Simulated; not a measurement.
Reaction (ligand exchange at the Si–C bond): `BC(F)C[SiH3]` + `[NH2][Ge][OH]` → `[NH2][Ge][O][SiH3]` + `BC(C)F`

Calculated with an electronic-structure code (gas phase, PBE0-D4/def2-TZVP geometries, no zero-point term in ΔE). CCSD(T)/CBS adds triple-zeta CCSD(T) − MP2 to the extrapolated MP2 energy (def2 sets, frozen cores). Functionals use def2-TZVPP. HSE06 is defined as in plane-wave codes. For Ge outer-core shells are correlated without core-valence functions, which leaves a few kJ/mol of doubt a bond. Scalar relativity is left out up to krypton. Each species was taken in one conformer, which may not be the lowest.

`BC(F)C[SiH3]`:

Z-matrix (Å, degrees):
```
C
F 1 1.396
C 1 1.543 2 109.6
B 1 1.542 2 115.2 3 107.1
H 1 1.092 2 107.1 3 -118.7
Si 3 1.891 1 111.7 2 -35.0
H 3 1.092 1 109.8 2 -155.9
H 3 1.102 1 112.2 2 85.1
H 4 1.194 1 119.4 2 -21.4
H 4 1.195 1 118.8 2 166.5
H 6 1.481 3 111.7 1 72.0
H 6 1.485 3 109.4 1 -50.5
H 6 1.488 3 107.6 1 -168.8
```

`[NH2][Ge][OH]`:

Cartesian coordinates in Å:
```
N 0.501 0.826 0.029
Ge 0.038 -0.383 -1.263
O -0.891 -1.542 -0.258
H 1.048 1.643 -0.195
H 0.268 0.791 1.011
H -0.965 -1.335 0.677
```

`[NH2][Ge][O][SiH3]`:

```xyz
9

N     0.776   -0.049    2.300
Ge    0.619   -1.173    0.888
O    -0.087    0.081   -0.198
Si   -0.613    0.123   -1.745
H     1.149   -0.325    3.194
H     0.497    0.920    2.260
H    -2.047    0.514   -1.780
H     0.173    1.119   -2.520
H    -0.468   -1.209   -2.400
```

`BC(C)F`:

Cartesian coordinates in Å:
```
B 1.040 -0.959 -0.330
C -0.302 -0.184 -0.455
C -0.520 0.846 0.643
F -0.461 0.446 -1.692
H 1.844 -0.968 -1.212
H 1.244 -1.563 0.682
H -1.109 -0.935 -0.385
H -1.483 1.342 0.501
H 0.261 1.609 0.627
H -0.514 0.366 1.623
```

CCSD(T)/CBS gives -113.2 kJ/mol.

Question: Another level gave -109.3 kJ/mol. Which?
A. LC-ωPBE/def2-TZVPP
B. HSE06/def2-TZVPP
C. CCSD/def2-TZVPP
D. BHLYP/def2-TZVPP

Answer: A. LC-ωPBE -109.3, CCSD/def2-TZVPP -117.7, HSE06 -105.2, BHLYP -128.4 kJ/mol.

Question: What do rigid-rotor, harmonic-oscillator terms from PBE0-D4/def2-TZVP frequencies (298.15 K, 1 bar) make of the CCSD(T)/CBS value? (Best estimate.)

Answer: Computed: ΔZPE = +1.7 kJ/mol, ΔH = -110.7 kJ/mol, ΔS = 12 J/(mol·K), ΔG = -114.2 kJ/mol. Modes under 50 cm⁻¹ make the entropy rough.

Largest T1 diagnostic among the species: 0.014.

From r2SCAN to r2SCAN0 (25 % exact exchange), in def2-TZVPP and without D4, ΔE moves by −3.5 kJ/mol. Leaving LDA and LC-ωPBE aside and taking each functional with its dispersion term where it has one, the values, not all of them listed here, spread over 32.2 kJ/mol, from BHLYP-D4 to revPBE-D4. LDA lies +8.1 kJ/mol from PBE without D4.

CCSD(T)/CBS has its own doubt, a few kJ/mol and more with outer-core shells, so smaller differences from it don't rank the levels.

Wall times of runs on species here (6 to 13 atoms): revPBE-D4/def2-TZVPP single point (4 runs), 0.75 to 3.9 s each; PBE-D4/def2-TZVPP single point (4 runs), 0.95 to 4.8 s each; PBE0-D4/def2-TZVPP single point (4 runs), 1.1 to 6.5 s each; BHLYP-D4/def2-TZVPP single point (4 runs), 1.1 to 6 s each; CCSD(T)/def2-TZVPP single point (4 runs), 16 s to 6.1 min each; PBE0-D4/def2-TZVP vibrational analysis (4 runs), 29 s to 5.4 min each. They ran on 2 to 4 threads of Arm Neoverse V1 or Arm Neoverse V2 (where recorded). Some hosts were shared with other jobs. The program was a development build.
